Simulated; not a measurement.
All-electron atom: Mg3.75+ in [He] 2s2 2p(up 2.75, down 1.5) (fractional occupations, a model configuration). All-electron calculation, non-relativistic Kohn-Sham, PBE, spin-polarised, spherical densities, point nucleus. Program: a radial shooting solver on a logarithmic mesh with Libxc functionals.

Normalised radial functions P(r) = r R(r), r in bohr:

| r | 1s up |
|---|---|
| 0.006908 | 0.5109 |
| 0.008437 | 0.6127 |
| 0.01031 | 0.7318 |
| 0.01259 | 0.8696 |
| 0.01537 | 1.0272 |
| 0.01878 | 1.2046 |
| 0.02293 | 1.3998 |
| 0.02801 | 1.6091 |
| 0.03421 | 1.8252 |
| 0.04179 | 2.0372 |
| 0.05104 | 2.2295 |
| 0.06234 | 2.3826 |
| 0.07614 | 2.4736 |
| 0.093 | 2.4798 |
| 0.1136 | 2.3830 |
| 0.1387 | 2.1756 |
| 0.1695 | 1.8670 |
| 0.207 | 1.4867 |
| 0.2528 | 1.0818 |
| 0.3088 | 0.7065 |
| 0.3771 | 0.4048 |
| 0.4606 | 0.1979 |
| 0.5626 | 0.0799 |
| 0.6872 | 0.0256 |
| 0.8394 | 0.0062 |
| 1.025 | 0.0011 |
| 1.252 | 0.0001 |
| 1.529 | 0.0000 |
| 1.868 | 0.0000 |
| 2.282 | 0.0000 |

1s up: eigenvalue -1346.3 eV, 0 radial nodes, <r> = 0.131 bohr, 90 % of the charge inside 0.234 bohr.

Time and hardware: the run behind this took 0.1 s (wall time) on one thread (processor not recorded).
